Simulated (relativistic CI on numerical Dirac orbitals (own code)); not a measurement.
# Fm LVII: computed level list

These numbers are calculated, not measured: Dirac-Coulomb-Breit CI, orbitals from a KLI potential per configuration, model QED, unscaled Slater integrals (own radial code, finite nucleus).

Configurations in the expansion (outside the closed core [Ar] 3d10): 4s2 4p6 4d8, 4s2 4p6 4d7 4f, 4s2 4p5 4d9, 4s2 4p5 4d8 4f, 4s 4p6 4d9, 4s 4p6 4d8 4f, 4s2 4p6 4d7 5s, 4s2 4p6 4d6 4f 5s, 4s2 4p6 4d7 5p, 4s2 4p5 4d8 5s, 4s2 4p6 4d7 5f, 4s2 4p6 4d6 5s 5p, 4p6 4d9 4f, 4s2 4p6 4d7 6p, 4s 4p6 4d8 5p, 4p6 4d9 5p, 4p6 4d10, 4p5 4d10 4f, 4p6 4d9 5s, 4p5 4d10 5s, 4p5 4d9 4f 5s. Double excitations out of closed p, d and f shells are left out; levels of such configurations are missing from the list, as are those of other unlisted configurations, and high levels can miss mixing partners.

The lowest level is 4s2 4p6 4d8 3F_4, with 83 % of that term; Hund's rules for 4s2 4p6 4d8 give 3F with J = 4, in agreement.

| No. | Configuration | Term | J | E (10³ cm⁻¹) | % | Lifetime (s) |
| --- | --- | --- | --- | --- | --- | --- |
| 1 | 4s2 4p6 4d8 | 3F | 4 | 0.0 | 83 |  |
| 2 | 4s2 4p6 4d8 | 1D | 2 | 45.8 | 48 | 2.61e+01 |
| 3 | 4s2 4p6 4d8 | 1S | 0 | 157.5 | 54 | 7.14e-02 |
| 4 | 4s2 4p6 4d8 | 3F | 3 | 676.4 | 100 | 1.39e-07 |
| 5 | 4s2 4p6 4d8 | 3P | 2 | 725.6 | 51 | 2.44e-07 |
| 6 | 4s2 4p6 4d8 | 3P | 1 | 748.3 | 100 | 1.99e-07 |
| 7 | 4s2 4p6 4d8 | 1G | 4 | 749.8 | 83 | 5.22e-07 |
| 8 | 4s2 4p6 4d8 | 3F | 2 | 1391.0 | 63 | 9.20e-08 |
| 9 | 4s2 4p6 4d8 | 3P | 0 | 1517.9 | 53 | 7.65e-08 |
| 10 | 4d7(2G) 4f | 3G° | 4 | 2556.1 | 29 | 2.52e-10 |
| 11 | 4d7(4F) 4f | 5G° | 5 | 2575.1 | 26 | 7.55e-10 |
| 12 | 4d7(2G) 4f | 3F° | 3 | 2584.8 | 22 | 9.87e-11 |
| 13 | 4d7(2G) 4f | 3P° | 2 | 2589.8 | 26 | 5.05e-10 |
| 14 | 4d7(2D) 4f | 3F° | 2 | 2601.6 | 46 | 1.55e-10 |
| 15 | 4d7(4F) 4f | 3H° | 6 | 2603.4 | 25 | 2.96e-04 |
| 16 | 4d7(4F) 4f | 3I° | 7 | 2608.9 | 33 | 3.98e-02 |
| 17 | 4d7(2P) 4f | 3D° | 1 | 2622.2 | 61 | 1.21e-10 |
| 18 | 4d7(2P) 4f | 3G° | 4 | 2635.8 | 30 | 1.72e-08 |
| 19 | 4d7(2P) 4f | 3F° | 3 | 2653.0 | 30 | 4.41e-09 |
| 20 | 4d7(2D) 4f | 3P° | 0 | 2678.9 | 62 | 6.35e-09 |
| 21 | 4d7(2D) 4f | 3F° | 3 | 2712.8 | 33 | 1.25e-09 |
| 22 | 4d7(2D) 4f | 3H° | 5 | 2719.0 | 26 | 4.19e-09 |
| 23 | 4d7(2D) 4f | 3P° | 1 | 2729.8 | 34 | 3.35e-10 |
| 24 | 4d7(2D) 4f | 3G° | 4 | 2741.3 | 29 | 4.29e-09 |
| 25 | 4d7(2D) 4f | 3D° | 2 | 2741.5 | 31 | 5.94e-10 |
| 26 | 4d7(2G) 4f | 3H° | 6 | 2777.6 | 45 | 2.99e-06 |
| 27 | 4d7(4F) 4f | 5I° | 8 | 2788.9 | 53 | 1.36e-05 |
| 28 | 4d7(4F) 4f | 3D° | 2 | 2804.5 | 30 | 6.38e-10 |
| 29 | 4d7(2G) 4f | 3D° | 3 | 2808.8 | 30 | 6.63e-11 |
| 30 | 4d7(2G) 4f | 3I° | 7 | 2810.6 | 43 | 8.96e-06 |
| 31 | 4d7(2P) 4f | 3G° | 5 | 2849.1 | 50 | 8.64e-09 |
| 32 | 4d7(2P) 4f | 3F° | 4 | 2853.4 | 37 | 5.98e-11 |
| 33 | 4s2 4p5 4d9 | 1D° | 2 | 2864.5 | 18 | 5.59e-11 |
| 34 | 4d7(2D) 4f | 3F° | 4 | 2896.2 | 30 | 1.66e-11 |
| 35 | 4d7(2D) 4f | 3H° | 6 | 2910.4 | 51 | 9.29e-06 |
| 36 | 4d7(2D) 4f | 3F° | 4 | 2945.6 | 34 | 1.07e-11 |
| 37 | 4d7(2D) 4f | 3P° | 2 | 2955.0 | 28 | 1.47e-10 |
| 38 | 4d7(2G) 4f | 3P° | 1 | 2955.5 | 31 | 5.10e-12 |
| 39 | 4s2 4p6 4d7 4f | 3G° | 5 | 2977.0 | 23 | 1.37e-12 |
| 40 | 4d7(2D) 4f | 3G° | 5 | 2982.4 | 43 | 4.97e-11 |
| 41 | 4d7(2D) 4f | 3D° | 3 | 2990.0 | 37 | 1.61e-11 |
| 42 | 4s2 4p5 4d9 | 3F° | 4 | 3017.6 | 47 | 1.72e-12 |
| 43 | 4d7(2D) 4f | 3F° | 3 | 3021.4 | 22 | 1.35e-12 |
| 44 | 4s2 4p5 4d9 | 3D° | 3 | 3051.3 | 39 | 1.79e-12 |
| 45 | 4s2 4p5 4d9 | 1D° | 2 | 3055.4 | 20 | 1.50e-12 |

Energies count from the lowest computed level; ° marks odd parity; lifetimes are radiative, by E1, M1, E2, M2, E3 decay to levels of this space only. Percentages are summed over parent terms; the parents shown are those of the largest component, closed shells are left out there.

The mean weight of the leading LS term, summed over parents, in these 45 levels is 42 %, and that of the leading jj configuration (from the same eigenvectors) 90 %, so jj coupling describes them better and the LS labels are nominal.

At this charge energies of transitions that change n are usually good to better than 1 %, and those within a shell (Δn = 0) to a few per cent.

LS names give the leading component of a level, which can be under half, so a name can repeat, a term be missing and a line seem to break the LS rules.

Run time: the calculation behind this took 4.7 s (wall time) on one thread of Intel Xeon Platinum 8259CL (Skylake/Cascade Lake). The host was shared, so the time is rough.
